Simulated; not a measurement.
Po59+, 25 electrons, occupied as [Ar] 3d7.

Method: scalar-relativistic Kohn-Sham, SCAN, spin-polarised, spherical densities, finite nucleus; open shells are filled with parallel spins first (spin-orbit coupling, left out, can overturn this in heavy ions); meta-GGA in the generalised Kohn-Sham scheme; Fermi nuclear charge, rms radius 5.5628 fm; computed with a radial shooting solver on a logarithmic mesh with Libxc functionals.

Energy parts (hartree):
total: -18988.7148
kinetic: 21975.9515
electron-nucleus: -43433.5552
Hartree: 2727.5338
exchange-correlation: -258.6449

Orbitals (lengths in bohr, moments of r in powers of bohr; r(max) is where P^2 peaks):
| orbital | occ. | eigenvalue (hartree) | <r^2> | <r^4> | r(max) | <1/r> |
|---|---|---|---|---|---|---|
| 1s up | 1 | -3572.512 | 0.0003355 | 3.136e-07 | 0.009478 | 105.2 |
| 1s down | 1 | -3572.486 | 0.0003355 | 3.135e-07 | 0.009478 | 105.2 |
| 2s up | 1 | -760.2478 | 0.005031 | 0.00004390 | 0.05512 | 24.84 |
| 2s down | 1 | -759.6202 | 0.005026 | 0.00004381 | 0.05510 | 24.86 |
| 2p up | 3 | -669.4587 | 0.004313 | 0.00003682 | 0.04612 | 21.62 |
| 2p down | 3 | -668.9103 | 0.004306 | 0.00003671 | 0.04609 | 21.63 |
| 3s up | 1 | -279.7910 | 0.03036 | 0.001364 | 0.1528 | 9.543 |
| 3s down | 1 | -278.9044 | 0.03045 | 0.001372 | 0.1529 | 9.521 |
| 3p up | 3 | -253.4124 | 0.03101 | 0.001471 | 0.1525 | 8.627 |
| 3p down | 3 | -252.5358 | 0.03111 | 0.001481 | 0.1527 | 8.607 |
| 3d up | 5 | -229.6304 | 0.02498 | 0.001048 | 0.1232 | 8.076 |
| 3d down | 2 | -228.5684 | 0.02509 | 0.001058 | 0.1232 | 8.065 |

The highest occupied level is 3d down at -6219.7 eV. Spin moment in Bohr magnetons: 3. The density falls to 0.001 e/bohr^3 at r = 0.55 bohr. The spin density at the nucleus is -64.8 e/bohr^3 (1s -28.4, 2s -282.9, 3s 246.6). The electron density at the nucleus is 3.466e+06 e/bohr^3 (large components only).

The calculation behind this needed 0.12 s on one thread (processor not recorded).
